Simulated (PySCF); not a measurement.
# Removing an electron from SbH2(CF3)

SbH2(CF3), CH2F3Sb.
Geometry (PBE0-D3(BJ)/def2-SVP, Å), atoms numbered from 1 in this order:
```xyz
7
CH2F3Sb angstrom
Sb     0.517    0.942    1.056
H      1.917    0.889    0.071
H     -0.208    2.113    0.037
C     -0.402   -0.706   -0.115
F     -0.350   -0.532   -1.434
F     -1.689   -0.847    0.222
F      0.216   -1.859    0.162
```

Level: B3LYP/def2-SVPD (PySCF). Frontier orbitals with their largest atomic shares (Löwdin; up to four atoms above 4 %):

```json
{"orbital": "HOMO−3", "ε (eV)": "-11.61", "main atoms": "F5 35 %, F6 33 %, F7 33 %"}
{"orbital": "HOMO−2", "ε (eV)": "-9.84", "main atoms": "Sb1 44 %, H3 25 %, H2 25 %"}
{"orbital": "HOMO−1", "ε (eV)": "-9.17", "main atoms": "Sb1 30 %, C4 20 %, F6 13 %, F7 13 %"}
{"orbital": "HOMO", "ε (eV)": "-7.83", "main atoms": "?"}
{"orbital": "LUMO", "ε (eV)": "-1.38", "main atoms": "Sb1 59 %, C4 15 %, H2 8 %, H3 8 %"}
{"orbital": "LUMO+1", "ε (eV)": "-0.75", "main atoms": "Sb1 63 %, H3 15 %, H2 14 %"}
{"orbital": "LUMO+2", "ε (eV)": "-0.26", "main atoms": "Sb1 60 %, H2 14 %, H3 14 %, C4 7 %"}
```

Problem. What vertical ionisation energy does ΔSCF give, and how far is −ε(HOMO) from it?

Solution. ΔSCF: 10.28 eV (992 kJ/mol; threshold wavelength 121 nm); ⟨S²⟩ of the doublet left behind is 0.753, against 0.75 for a pure doublet. −ε(HOMO) is 7.83 eV, 2.45 eV below it. In exact Kohn–Sham theory the two would be equal; B3LYP (global hybrid, 20 % exact exchange) falls short of its own ΔSCF value by 24 %.

Problem. On which atoms does the HOMO lie?

Solution. Sb1 (antimony bonded to C and 2 H) 64 %, C4 (carbon bonded to 3 F and Sb) 9 %, H3 (hydrogen on antimony) 8 %, H2 (hydrogen on antimony) 8 %, so more than half of it is on one atom. The HOMO−1 lies 1.34 eV lower.

Problem. And the vertical electron affinity, the fundamental gap, Mulliken's electronegativity and the hardness (with the factor ½)?

Solution. EA = -0.58 eV by ΔSCF (−ε(LUMO) = 1.38 eV); a negative value means that the added electron isn't bound at this geometry and level, and the number then depends on the basis. IE − EA = 10.86 eV against an orbital gap of 6.45 eV; (IE + EA)/2 = 4.85 eV; (IE − EA)/2 = 5.43 eV. Parr's electrophilicity index (IE + EA)²/[8(IE − EA)] is 1.08 eV.

Problem. How many of the 10 lowest singlet excitations (vertical TDDFT, same level) lie below the ionisation energy?

Solution. All 10; they run from 5.78 to 8.57 eV.

Problem. With α = 59.7 au, estimate the like-pair dispersion coefficient by London's formula C6 = (3/4)α²I.

Solution. I = 0.3779 Eh, so C6 ≈ 1010 au, a rough estimate.

Problem. The lowest singlet excitation (vertical TDDFT, same level) lies at 5.78 eV. How far is it below IE − EA?

Solution. IE − EA = 10.86 eV, so by 5.08 eV.

Problem. Shift the occupied levels rigidly so that −ε(HOMO) equals the ΔSCF value. What binding energies result?

Solution. The shift is +2.45 eV: HOMO 10.28, HOMO−1 11.62, HOMO−2 12.29, HOMO−3 14.06 eV. A rigid shift is only a rough guide to the deeper ionisations.

Isolated species at its PBE0-D3(BJ)/def2-SVP geometry, gas phase. Atoms past krypton carry effective core potentials; spin–orbit coupling is left out.

The TDDFT B3LYP/def2-SVPD run behind this (7 atoms in its input) needed 35 s of wall time on one thread (processor not recorded).
